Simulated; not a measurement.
Reactions of C$_{2}$H$_{6}$SSi, SMILES `CC([SiH3])=S`.

Calculated with an electronic-structure code (gas phase, PBE0-D4/def2-TZVP geometries, no zero-point term in ΔE). CCSD(T)/CBS adds triple-zeta CCSD(T) − MP2 to the extrapolated MP2 energy (def2 sets, frozen cores). This one scheme is used for every species. Elements past krypton have def2 core potentials. For Ge, In, Se outer-core shells are correlated without core-valence functions, which leaves a few kJ/mol of doubt a bond. Scalar relativity is left out up to krypton. One conformer a species, not always the lowest. Close contacts that the SMILES don't draw, and that count in the energies: S···B 2.13 Å in `BC(C)=S`.

| reaction | HF/CBS(def2) (kJ/mol) | CCSD(T)/CBS(def2) (kJ/mol) |
| --- | --- | --- |
| `CC([SiH3])=S` + `[OH][In]([OH])[SH]` → `[OH][In]([SH])[O][SiH3]` + `CC=S` | -140 | -112 |
| `CC([SiH3])=S` + `C[Se][SiH](O)F` → `CO[SiH](F)[Se]C` + `[SiH3]C=S` | 65 | 81 |
| `CC([SiH3])=S` + `[AlH2][NH][SiH3]` → `[AlH2][N]([SiH3])[SiH3]` + `CC=S` | -68 | -60 |
| `CC([SiH3])=S` + GeH₄ → `[SiH3][C](=S)[GeH3]` + CH₄ | -3 | -18 |
| `CC([SiH3])=S` + `CCCN` → `CCCNC` + `[SiH3]C=S` | 47 | 51 |
| `CC([SiH3])=S` + HCl → `[SiH3]Cl` + `CC=S` | -122 | -99 |
| `CC([SiH3])=S` + `N[SiH3]` → `[SiH3]N[SiH3]` + `CC=S` | -79 | -61 |
| `CC([SiH3])=S` + BH₃ → `BC(C)=S` + SiH₄ | -28 | -52 |
| `CC([SiH3])=S` + `OC1[SiH2]S1` → `[SiH3]OC1[SiH2]S1` + `CC=S` | -106 | -87 |

Largest T1 diagnostic: 0.019, for `BC(C)=S`.

Wall times of runs on species here (2 to 16 atoms): PBE0-D4/def2-TZVP relaxation (23 runs), 0.65 s to 1.7 min each on 2 to 4 threads, plus one NVIDIA H100 GPU for one of the runs; PBE0-D4/def2-TZVP vibrational analysis (19 runs), 1.5 s to 3.8 min each on 2 to 4 threads. They ran on various AMD EPYC, Arm Neoverse and Intel Xeon processors (where recorded). Some hosts and some GPUs were shared, so the times are rough. The program was a development build.
